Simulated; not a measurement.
Kinetic energies: the exact non-interacting value of the Kohn-Sham orbitals and orbital-free approximations, as 100 (|E| - |E exact|)/|E exact|, negative where the magnitude is too small. Species: Cd+ [Kr] 4d10 5s1; Eu [Xe] 4f7 6s2; Pb81+ 1s1; Rb+ [Kr]. Method: non-relativistic Kohn-Sham, exchange-only B88, spin-polarised, spherical densities, point nucleus; computed with a radial shooting solver on a logarithmic mesh with Libxc functionals. Every spin shell is full or empty, so the densities are truly spherical. Functionals are evaluated on that one density, not self-consistently.

functional           Cd+       Eu    Pb81+      Rb+
exact (hartree)  5464.91  10423.9  3361.78  2938.25
Thomas-Fermi       -5.35    -5.02    -8.22    -5.81
von Weizsacker    -57.89   -61.51    0.00   -54.08
TF + vW           +36.76   +33.47   +91.78   +40.11
TF + vW/5          +3.07    +2.68   +11.78    +3.37
LC94               +0.07    -0.01    +2.37    +0.05
APBEK              +0.13    +0.03    +2.21    +0.12
revAPBEK           +0.31    +0.18    +3.11    +0.33
Perdew 92          -0.66    -0.73    +2.92    -0.70
Thakkar            -0.55    -0.73    +2.56    -0.48
LKT               +19.49   +17.47   +62.80   +21.55
PG1               +15.32   +13.66   +55.51   +17.02

Time and hardware: 4 timed runs behind this needed 0.07 to 0.39 s of wall time each, on one thread (processor not recorded).
